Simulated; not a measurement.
A set of 12 reactions (bond dissociation), with CCSD(T)/CBS values in kJ/mol:

```
                                          reaction     ΔE
                        `CCB(N)F` → `CC[B]N`• + F•  716.9
            `Cl[SiH2]CBr` → Br• + `[CH2][SiH2]Cl`•  310.5
                      `CCB(N)Cl` → `CC[B]N`• + Cl•  531.5
        `C[O][SbH][CH3]` → `C[O]`• + `[CH3][SbH]`•  307.2
`[SiH3]S[SiH](Cl)Cl` → `[SiH3][S]`• + `Cl[SiH]Cl`•  395.9
                 `BC(C)CC` → `[BH2]`• + `C[CH]CC`•  434.6
      `F[SiH2]S[SiH](F)F` → F• + `F[SiH]S[SiH2]F`•  676.0
      `C[O][InH][CH2]F` → `[CH2]F`• + `C[O][InH]`•  257.3
      `[SH][Ga]([Br])[Br]` → Br• + `[SH][Ga][Br]`•  397.6
            `C[Si](O)(Cl)Cl` → Cl• + `C[Si](O)Cl`•  495.2
                  `CSCCN` → `[CH2]N`• + `[CH2]SC`•  342.7
`C[O][Ga]([F])[GaH2]` → `C[O][Ga][F]`• + `[GaH2]`•  308.3
```

Computed with an electronic-structure code on PBE0-D4/def2-TZVP structures; ΔE is electronic, products minus reactants. CCSD(T)/CBS is the MP2 limit (def2-TZVPP, def2-QZVPP) plus CCSD(T) − MP2 in def2-TZVPP, frozen cores. This one scheme is used for every species, atoms too. Functionals use def2-TZVPP. B3LYP here is the variant with VWN-RPA as its local correlation; programs differ in this. No spin–orbit coupling; open shells (•) take unrestricted orbitals. Spin–orbit coupling would lower the free atoms: a little for Cl, F; clearly for Br. Elements past krypton have def2 core potentials. For Br, Ga, In, Sb outer-core shells are correlated without core-valence functions, so the limit isn't a true one: a few kJ/mol of doubt a bond, and 10 to 20 or more in all where bonds break to atoms. Scalar relativity is left out up to krypton. Each species was taken in one conformer, which may not be the lowest.

**Question.** Give the mean, mean absolute and largest difference (level minus CCSD(T)/CBS, kJ/mol) for: PBE0-D4, ωB97M-V, B2PLYP, r2SCAN, PBE0, B3LYP, HF/def2-TZVPP, MP2/def2-TZVPP, SCS-MP2/def2-TZVPP, CCSD/def2-TZVPP, SCS-MP2/def2-QZVPP, HF/CBS(def2), MP2/CBS(def2), CCSD/CBS(def2). (Best estimate.)

**Answer.** The program gave:
```json
{"level": "PBE0-D4", "mean": "-21.2", "mean absolute": "21.2", "largest": "-36.4"}
{"level": "ωB97M-V", "mean": "-7.8", "mean absolute": "10.9", "largest": "-26.2"}
{"level": "B2PLYP", "mean": "-24.9", "mean absolute": "24.9", "largest": "-33.4"}
{"level": "r2SCAN", "mean": "-30.6", "mean absolute": "30.6", "largest": "-45.4"}
{"level": "PBE0", "mean": "-28.2", "mean absolute": "28.2", "largest": "-44.3"}
{"level": "B3LYP", "mean": "-41.3", "mean absolute": "41.3", "largest": "-55.1"}
{"level": "HF/def2-TZVPP", "mean": "-136.4", "mean absolute": "136.4", "largest": "-172.8"}
{"level": "MP2/def2-TZVPP", "mean": "7.0", "mean absolute": "10.0", "largest": "-18.0"}
{"level": "SCS-MP2/def2-TZVPP", "mean": "-3.1", "mean absolute": "5.7", "largest": "-18.1"}
{"level": "CCSD/def2-TZVPP", "mean": "-25.4", "mean absolute": "25.4", "largest": "-36.8"}
{"level": "SCS-MP2/def2-QZVPP", "mean": "5.9", "mean absolute": "7.5", "largest": "16.0"}
{"level": "HF/CBS(def2)", "mean": "-136.6", "mean absolute": "136.6", "largest": "-172.0"}
{"level": "MP2/CBS(def2)", "mean": "22.1", "mean absolute": "22.1", "largest": "36.2"}
{"level": "CCSD/CBS(def2)", "mean": "-10.3", "mean absolute": "10.3", "largest": "-15.2"}
```

The largest T1 diagnostic in the set is 0.020, for `C[O][InH]`• (customary mark 0.045).

CCSD(T)/CBS is a level of theory with its own doubt, and the functionals carry their triple-zeta basis error, so these figures describe this set and don't rank the functionals.

Wall times of runs on species here (3 to 16 atoms): PBE0-D4/def2-TZVPP single point (29 runs), 0.75 to 10 s each on 2 to 4 threads; B97M-V/def2-TZVPP single point (28 runs), 2.6 to 44 s each on 2 to 4 threads; MP2/def2-QZVPP single point (24 runs), 8 to 45 s each on 2 to 4 threads, plus one NVIDIA H100 GPU for 2 of the runs; PBE0-D4/def2-TZVP relaxation (29 runs), 2.3 s to 2.6 min each on 2 to 4 threads, plus one NVIDIA H100 GPU for one of the runs; PBE0-D4/def2-TZVP vibrational analysis (27 runs), 1.7 s to 4.4 min each on 2 to 4 threads, plus one NVIDIA H100 GPU for one of the runs; CCSD(T)/def2-TZVPP single point (29 runs), 1.4 s to 24 min each on 2 to 4 threads, plus one NVIDIA H100 GPU for 3 of the runs. They ran on various AMD EPYC, Arm Neoverse and Intel Xeon processors (where recorded). Some hosts and some GPUs were shared, and the program was a development build.
